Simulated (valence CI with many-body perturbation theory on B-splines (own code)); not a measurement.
## Ac¹⁶⁺ in brief

Level of theory: configuration interaction combined with many-body perturbation theory (CI+MBPT): five valence electrons over a frozen Dirac-Fock core [Xe] 4f14, radial functions for each j: 7 s, 7 p, 8 d, 6 f, 4 g, 1 h, with the one-electron correlation potential Σ1 (screened to all orders), the two-electron term Σ2, the three-electron term Σ3, Breit, model QED; selected single and double excitations, second order for the rest, scaled by the run's own slope (own B-spline code, finite nucleus).

No measured levels were compared; by estimate terms of the open shell hold to 2 to 4 % of their energy, and close levels can change places. Among the levels kept, up to 390 cm⁻¹ of a level comes from second order outside the variational space, and about a tenth of that is noise between levels of different J, which matters for small intervals. Only levels of the ground parity were solved; by the run's estimate the other parity begins above the list, which can be wrong where configurations are misplaced.

Levels are named by their leading jj configuration (3d3/2^4 stands for four electrons in 3d with j = 3/2), which in mixed levels can hold well under half, so a name can repeat and another be missing.

Rates and lifetimes use the calculated energies. Strong lines usually hold to 10 to 20 %, long lifetimes can be off by a factor of two.

(1) What is the ground level?

(2) How well does LS coupling describe the low levels?

(3) What is the ionisation energy?

Answers

(1) (5d3/2^4 5d5/2) J=5/2, composition 29 % 5d⁵ ⁴P + 22 % 5d⁵ ⁶S + 18 % 5d⁵ ²D, g = 1.441.

(2) Among the lowest 20 levels the leading LS term, summed over configurations, holds 49 % on average. For single configurations the figures are 48 % in LS and 91 % in jj coupling. Terms mix most in the J = 5/2 level at 0.0 cm⁻¹, where the leading one holds 30 %.

(3) 356.54 eV; NIST lists 355 ± 3 eV (theoretical).

Cost: the calculation behind this needed 3.8 min of wall time on one thread of Arm Neoverse V2. The host was shared with other jobs, which can slow a run.
